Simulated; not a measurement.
The multiplicity was assumed; other spin states weren't computed. def2 core potentials replace the inner electrons of W. The geometry has Oh symmetry (within 0.05 Å) and had no frequency check at the DFT level, so a distortion to lower symmetry isn't ruled out.

B3LYP has the VWN-RPA correlation part, as in Gaussian. 

Cartesian coordinates (Å):
```xyz
25

W      2.3681     0.0018     0.0010
W     -0.0019     2.3681     0.0018
W     -0.0011    -0.0019     2.3681
W     -2.3681    -0.0020    -0.0012
W      0.0019    -2.3680    -0.0018
W      0.0011     0.0018    -2.3680
O      1.8847     1.8876     0.0023
O      1.8853     0.0000     1.8870
O      1.8878    -1.8848    -0.0007
O      1.8871     0.0029    -1.8854
O     -0.0023     1.8846     1.8876
O     -1.8876     1.8846     0.0006
O     -0.0006     1.8877    -1.8847
O     -1.8870    -0.0030     1.8852
O      0.0007    -1.8878     1.8848
O     -1.8848    -1.8878    -0.0024
O     -1.8854    -0.0001    -1.8872
O      0.0024    -1.8848    -1.8878
O      4.0993     0.0033     0.0020
O     -0.0033     4.0993     0.0034
O     -0.0019    -0.0029     4.0994
O     -4.0993    -0.0030    -0.0018
O      0.0031    -4.0992    -0.0029
O      0.0019     0.0035    -4.0992
O      0.0000    -0.0002    -0.0001
```
Charge -2, spin multiplicity 1.

**Question.** What HOMO and total energy does B3LYP-D3(BJ)/def2-SVP // PBE-D3(BJ)/def2-SVP give?

**Answer.** 
```json
{
  "HOMO": "-2.32 eV",
  "total_energy": "-49864.18 eV"
}
```
